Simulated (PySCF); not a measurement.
A mixed set of molecules. Method: TDDFT PBE0/def2-SVPD, vertical, gas phase, core orbitals frozen in the response (PySCF). Geometries: PBE0-D3(BJ)/def2-SVP; one conformer of each isolated species. Triplets are in the Tamm–Dancoff approximation. Relativistic effects are left out although some hold elements past zinc.

Question: Rank by computed lowest singlet excitation energy, lowest first.
A. `C/N=C\c1cc(C#N)[se]n1`
B. `[NH3]->[Cu][SiH3]`
C. `C1CCOC1`
D. `C[Si](C)(F)F`
E. `C[Si](Cl)(Cl)c1ccccc1`
F. `O=S1(=O)CCCC1`

Answer: A (3.23 eV), B (4.23 eV), E (5.30 eV), C (6.62 eV), F (7.29 eV), D (8.29 eV).

```tsv
SMILES	S1 (eV)	HOMO (eV)	LUMO (eV)	α (au)	T1 (eV)	S1 mainly
C/N=C\c1cc(C#N)[se]n1	3.23	-7.33	-2.90	120.2	2.74	H→L (91%)
[NH3]->[Cu][SiH3]	4.23	-5.87	-0.82	75.7	3.83	H→L (98%)
C[Si](Cl)(Cl)c1ccccc1	5.30	-7.67	-1.10	131.1	3.98	H→L (58%)
C1CCOC1	6.62	-7.09	0.71	51.0	6.50	H→L (97%)
O=S1(=O)CCCC1	7.29	-8.13	0.25	71.2	7.08	H→L (81%)
C[Si](C)(F)F	8.29	-9.14	0.32	48.7	8.06	H→L (99%)
```

H and L stand for HOMO and LUMO.

Timing: 6 timed runs behind this (TDDFT PBE0/def2-SVPD; inputs of 9 to 18 atoms) needed 18 s to 10 min of wall time each (median 3.2 min), on one thread of AMD EPYC (where recorded). Some hosts were shared, so the times are rough.
